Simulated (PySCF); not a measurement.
Static polarisabilities and like-pair C6 coefficients by linear response at wB97X-D/def2-SVPD (PySCF, frozen core in the response, non-relativistic, gas phase), PBE0-D3(BJ)/def2-SVP geometries, one conformer each; atomic units unless stated. Spin–orbit coupling is left out although an atom past zinc is present.

```json
{"label": "P", "species": "`C#CCN(C)B[AsH2]`", "α": "103.0", "C6": "3794"}
{"label": "Q", "species": "`C[CH](C)[AlH2-][AsH3+]`", "α": "103.3", "C6": "3677"}
{"label": "R", "species": "`FB(F)[C@H]1CO[SiH2]C1`", "α": "74.1", "C6": "2408"}
{"label": "S", "species": "`[AlH2-]([AsH3+])[CH2]CC`", "α": "103.3", "C6": "3678"}
```

Q: Estimate the unlike-pair coefficients by the rule C6(AB) = 2·C6(AA)·C6(BB) / [C6(AA)·αB/αA + C6(BB)·αA/αB], and compare with the geometric mean.

A: 
```json
{"pair": "PQ", "combination rule": "3735", "geometric mean": "3735", "ratio": "1.000"}
{"pair": "PR", "combination rule": "3007", "geometric mean": "3022", "ratio": "0.995"}
{"pair": "PS", "combination rule": "3735", "geometric mean": "3736", "ratio": "1.000"}
{"pair": "QR", "combination rule": "2954", "geometric mean": "2975", "ratio": "0.993"}
{"pair": "QS", "combination rule": "3678", "geometric mean": "3678", "ratio": "1.000"}
{"pair": "RS", "combination rule": "2954", "geometric mean": "2976", "ratio": "0.993"}
```

The rule is exact for one-pole polarisabilities and never exceeds the geometric mean; the two meet where both partners have the same effective excitation energy. These unlike-pair values are estimates, not computed integrals.

Timing: 4 timed runs behind this (TDDFT wB97X-D/def2-SVPD; inputs of 15 to 17 atoms) needed 79 s to 8.9 min of wall time each, on one thread of Arm Neoverse N1 or Arm Neoverse V2 (where recorded). Some hosts were shared, so the times are rough.
